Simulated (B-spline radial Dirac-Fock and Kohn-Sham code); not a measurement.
# Magnetic form factor of the 4d shell of Lr⁶²⁺

System: lawrencium as Lr⁶²⁺, configuration [Kr] 4d5.

Input of the calculation (task.json; shells as n, l, electrons):

```json
{"items": [{
  "Z": 103,
  "q": 62,
  "cfg": [[1, 0, 2], [2, 0, 2], [2, 1, 6], [3, 0, 2], [3, 1, 6], [3, 2, 10], [4, 0, 2], [4, 1, 6], [4, 2, 5]],
  "A": 266,
  "rrms": 5.9465,
  "do": ["scatter"],
  "s": [0.0, 0.03, 0.04, 0.05, 0.07, 0.09, 0.12, 0.15, 0.2, 0.25, 0.33, 0.42, 0.55, 0.71, 0.92, 1.18, 1.53, 1.98, 2.56, 3.3, 4.27, 5.52, 7.14],
  "pz": [0, 0.1, 0.14, 0.21, 0.3, 0.44, 0.64, 0.92, 1.3, 1.9, 2.8, 4.0, 5.8, 8.5, 12.0, 18.0, 26.0, 37.0, 54.0, 78.0, 110.0],
  "hv_scatter": [2000, 5000, 10000, 17479.3, 20000, 30000, 50000, 200000]
}]}
```

Run with: `python xray_run.py task.json out`

Level of theory: Dirac-Fock orbitals of the configuration average with a finite nucleus; a radial B-spline solver. ⟨j_K⟩ is the integral of the 4d radial density with the spherical Bessel function j_K(4πsr), s = sin θ/λ.

| s (Å⁻¹) | ⟨j0⟩ | ⟨j2⟩ | ⟨j4⟩ |
| --- | --- | --- | --- |
| 0 | 1.0000 | 0.0000 | 0.0000 |
| 0.03 | 0.9995 | 0.0002 | 0.0000 |
| 0.04 | 0.9991 | 0.0004 | 0.0000 |
| 0.05 | 0.9985 | 0.0006 | 0.0000 |
| 0.07 | 0.9971 | 0.0012 | 0.0000 |
| 0.09 | 0.9952 | 0.0019 | 0.0000 |
| 0.12 | 0.9916 | 0.0034 | 0.0000 |
| 0.15 | 0.9868 | 0.0052 | 0.0000 |
| 0.2 | 0.9767 | 0.0093 | 0.0000 |
| 0.25 | 0.9638 | 0.0144 | 0.0001 |
| 0.33 | 0.9377 | 0.0246 | 0.0002 |
| 0.42 | 0.9008 | 0.0389 | 0.0006 |
| 0.55 | 0.8353 | 0.0637 | 0.0016 |
| 0.71 | 0.7390 | 0.0986 | 0.0042 |
| 0.92 | 0.5973 | 0.1460 | 0.0107 |
| 1.18 | 0.4187 | 0.1966 | 0.0245 |
| 1.53 | 0.2123 | 0.2333 | 0.0526 |

Radial moments of the shell: ⟨r²⟩ = 0.07980, ⟨r⁴⟩ = 0.009288, ⟨r⁶⟩ = 0.001409 in powers of bohr.
